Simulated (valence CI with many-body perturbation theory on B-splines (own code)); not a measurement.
Results of a calculation; reference values are marked as such.
# Db²⁴⁺: magnetic and hyperfine properties of the levels

Level of theory: valence CI with perturbative core correlation (CI+MBPT): three valence electrons over a frozen Dirac-Fock core [Xe] 4f14 5d10, radial functions for each j: 8 s, 8 p, 9 d, 9 f, 6 g, 3 h, 2 i, with the one-electron correlation potential Σ1, the two-electron term Σ2, the three-electron term Σ3, Breit, model QED; selected CI, second order for the rest (own B-spline code, finite nucleus).

No measured levels were compared; by estimate terms of the open shell hold to a few per cent of their energy, and close levels can change places; configurations with another count of f electrons can be misplaced by thousands of cm⁻¹. Core correlation moves these levels by up to 13000 cm⁻¹, and in measured spectra 5 to 20 % of such shifts remained as error; rates that hang on mixing are uncertain with them. The start configuration was taken from a lighter ion of the sequence.

A/g_I is the dipole constant over the nuclear g factor μ/I (μ in nuclear magnetons, uniformly magnetised nucleus), B/Q the quadrupole constant per barn. Both hold the static response of the core; the bare values leave it out. Large factors of s and p1/2 electrons are usually good to 5 to 10 %; those of open d and f shells near neutrality can be off by tens of per cent, and small factors of p3/2, d and f electrons come from cancelling terms and can be off by a factor of two or in sign, in half-filled shells by more. B is blank for J = 1/2, where it vanishes, and for nearly pure S terms. Energies count from the lowest level.

Levels are named by their leading jj configuration (3d3/2^4 stands for four electrons in 3d with j = 3/2), which in mixed levels can hold well under half, so a name can repeat and another be missing. Letters in brackets count levels of one name in rising energy.

| Level | E (eV) | g | A/g_I (MHz) | A/g_I bare | B/Q (MHz/b) | B/Q bare |
| --- | --- | --- | --- | --- | --- | --- |
| (5f5/2 6s^2) J=5/2 | 0.000 | 0.854 | 3060 | 3400 | 5710 | 4460 |
| (5f5/2^2 6s) J=7/2 | 3.850 | 0.698 | -118000 | -111000 | 4470 | 3440 |
| (5f5/2^2 6s) J=9/2 | 4.843 | 0.984 | 112000 | 107000 | 4540 | 3490 |
| (5f7/2 6s^2) J=7/2 | 5.221 | 1.141 | 2020 | 2510 | 6690 | 4810 |
| (5f5/2^2 6s) J=3/2 | 5.513 | 0.492 | -214000 | -204000 | -1750 | -1310 |
| (5f5/2^2 6s) J=5/2 | 6.279 | 1.051 | 199000 | 189000 | -2540 | -1920 |
| (5f5/2 5f7/2 6s) J=11/2 [a] | 9.039 | 1.125 | 91600 | 87500 | 5800 | 4150 |
| (5f5/2 5f7/2 6s) J=9/2 [a] | 9.458 | 1.067 | 2130 | 2800 | 3340 | 2300 |
| (5f5/2 5f7/2 6s) J=7/2 [a] | 9.648 | 1.179 | 75600 | 72500 | -660 | -673 |
| (5f5/2^2 6s) J=1/2 | 10.349 | 2.368 | 1000000 | 954000 |  |  |
| (5f5/2 5f7/2 6s) J=9/2 [b] | 10.566 | 1.058 | 37300 | 36000 | 2970 | 2170 |
| (5f5/2 5f7/2 6s) J=5/2 [a] | 10.753 | 1.019 | -88600 | -83200 | -1120 | -972 |
| (5f5/2^3) J=9/2 | 10.808 | 0.797 | 4490 | 3870 | 797 | 655 |
| (5f5/2 5f7/2 6s) J=7/2 [b] | 11.066 | 0.982 | -43200 | -40400 | 77.5 | 27.4 |
| (5f5/2 5f7/2 6s) J=13/2 | 11.749 | 1.180 | 86000 | 82400 | 8870 | 6290 |
| (5f5/2 5f7/2 6s) J=3/2 [a] | 12.645 | 1.369 | 17100 | 17400 | 2250 | 1540 |
| (5f5/2 5f7/2 6s) J=5/2 [b] | 12.657 | 1.272 | 179000 | 170000 | -3000 | -2300 |
| (5f5/2 5f7/2 6s) J=11/2 [b] | 13.003 | 0.989 | -75000 | -70300 | 10200 | 7400 |
| (5f5/2^3) J=3/2 | 13.526 | 0.771 | 4500 | 3700 | -428 | -363 |
| (5f5/2 5f7/2 6s) J=3/2 [b] | 13.832 | 1.251 | 119000 | 113000 | -1890 | -1390 |
| (5f5/2 5f7/2 6s) J=1/2 | 15.032 | 1.019 | -269000 | -255000 |  |  |
| (5f5/2^2 5f7/2) J=11/2 [a] | 15.124 | 0.976 | 2680 | 2960 | 1790 | 1240 |
| (5f7/2^2 6s) J=9/2 | 15.263 | 1.207 | 123000 | 117000 | -212 | -107 |
| (5f5/2^3) J=5/2 | 15.323 | 0.780 | 4680 | 3860 | 779 | 600 |
| (5f7/2^2 6s) J=13/2 | 15.641 | 1.124 | 86300 | 82200 | 10700 | 7840 |
| (5f7/2^2 6s) J=7/2 | 16.529 | 1.069 | -114000 | -107000 | -988 | -750 |
| (5f7/2^2 6s) J=11/2 | 16.608 | 1.026 | -79500 | -74800 | 8730 | 6320 |
| (5f5/2^2 5f7/2) J=9/2 [a] | 16.756 | 1.005 | 2440 | 3020 | -1710 | -1320 |
| (5f5/2^2 5f7/2) J=13/2 | 17.446 | 1.035 | 2120 | 2840 | 4640 | 3220 |
| (5f5/2^2 5f7/2) J=5/2 [a] | 17.626 | 0.972 | 2700 | 2830 | -3440 | -2570 |
| (5f5/2^2 5f7/2) J=3/2 [a] | 17.640 | 1.342 | -993 | 1320 | -1500 | -1230 |
| (5f5/2^2 5f7/2) J=7/2 [a] | 17.876 | 1.004 | 2450 | 2990 | -3780 | -2800 |
| (5f7/2^2 6s) J=5/2 | 17.922 | 1.336 | 219000 | 209000 | -4190 | -2950 |
| (5f5/2^2 5f7/2) J=15/2 | 18.924 | 1.061 | 1850 | 2790 | 8100 | 5610 |
| (5f5/2^2 5f7/2) J=7/2 [b] | 18.942 | 1.066 | 1770 | 2390 | 2080 | 1400 |
| (5f7/2^2 6s) J=3/2 | 19.095 | 1.145 | -207000 | -195000 | -3330 | -2410 |
| (5f5/2^2 5f7/2) J=1/2 | 19.943 | 0.272 | 9980 | 8060 |  |  |
| (5f5/2^2 5f7/2) J=3/2 [b] | 19.964 | 1.064 | 1890 | 2870 | 1.00e+03 | 850 |
| (5f5/2^2 5f7/2) J=5/2 [b] | 19.992 | 1.133 | 1200 | 2530 | 3300 | 2460 |
| (5f5/2^2 5f7/2) J=11/2 [b] | 20.037 | 1.060 | 1820 | 2600 | 3110 | 1990 |

Run time: the run behind this needed 2.9 min of wall time on one thread of Arm Neoverse V1. The host was shared with other jobs, which can slow a run.
